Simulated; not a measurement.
## A barrier at the coupled-cluster level

Start structure (CH6ClFGe, closed shell), relaxed at PBE0-D4/def2-TZVP:

```
10
angstrom
Ge -1.0666 -0.2685 -0.2905
Cl 0.1432 -0.7208 -2.0645
H -2.1165 -1.3868 -0.2598
H -1.7027 1.0944 -0.5868
C 0.1360 -0.2672 1.2243
H 1.5472 0.8331 -1.5176
F 1.9730 1.5129 -1.0398
H -0.4230 -0.0419 2.1346
H 0.6047 -1.2458 1.3266
H 0.9048 0.4905 1.0735
```

The step: CH₅ClGe ([CH3][GeH2][Cl]) + HF → CH₅FGe ([CH3][GeH2][F]) + HCl; bonds formed: Ge1–F7, Cl2–H6; bonds broken: Ge1–Cl2, H6–F7. Basis: def2-TZVPP and def2-QZVPP; cores frozen in the correlated methods. Filled d shells of the heavier atoms are correlated. The def2 sets are not built for correlating such inner shells, so the correlated values are less sure here. Extrapolation: Hartree–Fock as exp(−7.88 √X), correlation as X^−2.97. Energies below are by CCSD(T) at an estimated basis limit (MP2 extrapolated from triple and quadruple zeta, plus CCSD(T) − MP2 in triple zeta).

**Question.** What are the electronic barrier and the energy of the step, from the start structure to the end structure? (Judge from chemistry; the value comes from the calculation.)

**Answer.** Computed: Barrier 1.358 eV; step energy 0.200 eV (uphill); reverse barrier, their difference, 1.158 eV. Barrier and step energy count from the start structure, the reverse barrier from the end structure.

The saddle point: One imaginary mode of 280i cm⁻¹.
| pair | start (Å) | saddle (Å) | end (Å) |
| --- | --- | --- | --- |
| Ge1–F7 | 3.60 | 2.10 | 1.77 |
| Cl2–H6 | 2.16 | 1.67 | 1.29 |
| Ge1–Cl2 | 2.19 | 2.59 | 4.14 |
| H6–F7 | 0.93 | 1.04 | 1.83 |

Zero-point energy (harmonic, PBE0-D4): ZPE is 1.786 eV at the start and 1.739 eV at the saddle, so the barrier goes from 1.358 to 1.311 eV.

No T1 diagnostic of these runs exceeds 0.012.

Labels in which every atom is bracketed show which atoms are joined, not bond orders.

For scale, one of the runs: CCSD(T)/def2-TZVPP, 236 basis functions, launched by `dft run in.yaml --threads 8 --pin off --events-out ev --progress --plain --max-ram 19148MiB`. The run took 99 s on 8 CPU threads of an Arm Neoverse V1 (shared host), with 4.4 GiB of host memory at its peak.
